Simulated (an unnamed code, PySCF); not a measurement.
C2H7O2, SMILES OCC[OH2+], charge +1. Atoms are numbered in the order given.

```xyz
11

O      0.9186    -0.3554    -0.8597
C      0.6583     0.8197    -0.0956
C     -0.7788     0.5956     0.3631
O     -0.7943    -0.8537     0.5851
H      1.8622    -0.5357    -0.9778
H      1.3453     0.8914     0.7624
H      0.7352     1.7302    -0.7071
H     -1.0261     1.1009     1.3038
H     -1.5110     0.8360    -0.4203
H     -0.0154    -1.1104    -0.1131
H     -1.6495    -1.2882     0.4231
```
Charge +1, spin multiplicity 1.

Geometry optimised at PBE0-D3(BJ)/def2-SVP. The isomer is the one that the SMILES or the coordinates give; other isomers of the formula were not compared. One conformer was computed; it need not be the lowest.

Two levels are set side by side: PBE-D3(BJ)/def2-SVP (unnamed code) and PBE0-D3(BJ)/def2-SVP (unnamed code). Each level has its own optimised geometry; the coordinates shown are those of the second. Frequencies come from the Hessian of PySCF at each geometry. Differences are taken from unrounded values.

```tsv
quantity	PBE0-D3(BJ)
mean bond length (Å)	1.183
bond O1–C2 (Å)	1.426
bond C2–C3 (Å)	1.525
bond C3–O4 (Å)	1.466
bond O1–H5 (Å)	0.968
bond C2–H6 (Å)	1.101
bond C2–H7 (Å)	1.100
bond C3–H8 (Å)	1.096
bond C3–H9 (Å)	1.099
bond O4–H10 (Å)	1.077
bond O4–H11 (Å)	0.973
highest harmonic wavenumber (cm⁻¹)	3845
mean harmonic wavenumber (cm⁻¹)	1591
zero-point energy (kcal/mol)	61.41
```

Task: What does PBE-D3(BJ) give, and how far is it from PBE0-D3(BJ)? (The exact figures need the calculation; the answer reports its results.)

Result: 
| quantity | PBE-D3(BJ) | PBE-D3(BJ) minus PBE0-D3(BJ) |
|---|---|---|
| mean bond length (Å) | 1.209 | 0.025 |
| bond O1–C2 (Å) | 1.465 | 0.039 |
| bond C2–C3 (Å) | 1.537 | 0.012 |
| bond C3–O4 (Å) | 1.465 | -0.001 |
| bond O1–H5 (Å) | 0.981 | 0.014 |
| bond C2–H6 (Å) | 1.108 | 0.007 |
| bond C2–H7 (Å) | 1.106 | 0.006 |
| bond C3–H8 (Å) | 1.106 | 0.010 |
| bond C3–H9 (Å) | 1.108 | 0.009 |
| bond O4–H10 (Å) | 1.227 | 0.150 |
| bond O4–H11 (Å) | 0.981 | 0.009 |
| highest harmonic wavenumber (cm⁻¹) | 3655 | -190 |
| mean harmonic wavenumber (cm⁻¹) | 1509 | -82 |
| zero-point energy (kcal/mol) | 58.24 | -3.17 |

GGA bonds tend to be longer and softer than those of functionals with exact exchange. Differences between two approximate levels are no errors against the true value.
